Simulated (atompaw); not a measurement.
## mercury PAW (atompaw): all-electron and pseudo phase curves

```json
{
 "Element": "mercury (Hg)",
 "Generator": "atompaw 4.2.0.5",
 "Type": "PAW",
 "Functional": "PBE",
 "Relativity": "scalar-relativistic",
 "Frozen core": "[Kr] 4d10 4f14 5s2",
 "Valence charge": "18",
 "Reference configuration": "5p6 5d10 6s2 6p0",
 "Partial waves": "6s (bound): rc 1.95 bohr; 6s channel at 1.6 Ry: rc 1.95 bohr; 5p (bound): rc 1.75 bohr; 6p (bound, empty): rc 2.00 bohr; 5d (bound): rc 2.00 bohr; 5d channel at 2 Ry: rc 1.35 bohr; 5f channel at 0.05 Ry: rc 1.60 bohr; 5f channel at 1.35 Ry: rc 2.00 bohr",
 "Local potential": "troulliermartins scheme with l = 4 at -0.5 Ry, radius 1.90 bohr",
 "Core correction": "smooth core density matched at 1.90 bohr",
 "Augmentation charge": "besselshape compensation charge, radius 1.90 bohr; PAW radius 2.00 bohr; waves and projectors: custom polynom vanderbiltortho"
}
```

The phase is arctan(r·u′/u) with u = r·R(r), unwrapped; energies in Ry, scanned from -7 to 5 Ry. A pole is an energy at which the radial function vanishes at the test radius. The pseudo phase is shifted by a multiple of π to meet the all-electron one at the reference energy, and phase errors are pseudo minus all-electron; the curves can meet again beyond the range given. Levels narrower than the energy grid can be missing from the lists of poles.

For each channel, where are the poles, and over which energies does the pseudopotential scatter like the atom?

```csv
channel,radius (bohr),reference energy (Ry),"poles, all-electron","poles, pseudo",unbroken range about the reference energy with phases within 0.05 rad,phase error 1 Ry above the reference energy (rad)
s,2.01,-0.50,4.85,4.83,the whole range,-0.000
p,2.01,-0.08,-4.65,-4.65,below 2.0,-0.004
d,2.01,-0.72,0.29,0.29,the whole range,+0.000
f,2.01,0.05,none,none,the whole range,+0.000
```

Note: ghost state, extra bound levels that the all-electron valence spectrum of the same l lacks: s at -142.1 eV. A true bound ghost makes a file unfit for plane-wave use.

Phases in the d channel:

```csv
E (Ry),all-electron,pseudo
-7.00,1.376,1.376
-6.52,1.368,1.368
-6.04,1.358,1.359
-5.56,1.348,1.348
-5.08,1.335,1.335
-4.60,1.319,1.320
-4.12,1.300,1.300
-3.64,1.275,1.275
-3.16,1.240,1.240
-2.68,1.188,1.188
-2.20,1.097,1.097
-1.72,0.900,0.901
-1.24,0.257,0.257
-0.76,-0.969,-0.969
-0.28,-1.397,-1.397
0.20,-1.551,-1.551
0.68,-1.635,-1.635
1.16,-1.693,-1.693
1.64,-1.743,-1.743
2.12,-1.791,-1.791
2.60,-1.843,-1.843
3.08,-1.907,-1.906
3.56,-1.991,-1.991
4.04,-2.117,-2.115
4.52,-2.324,-2.318
5.00,-2.696,-2.679
```

Timing: the atompaw run behind this needed 8.1 s of wall time on one thread (processor not recorded).
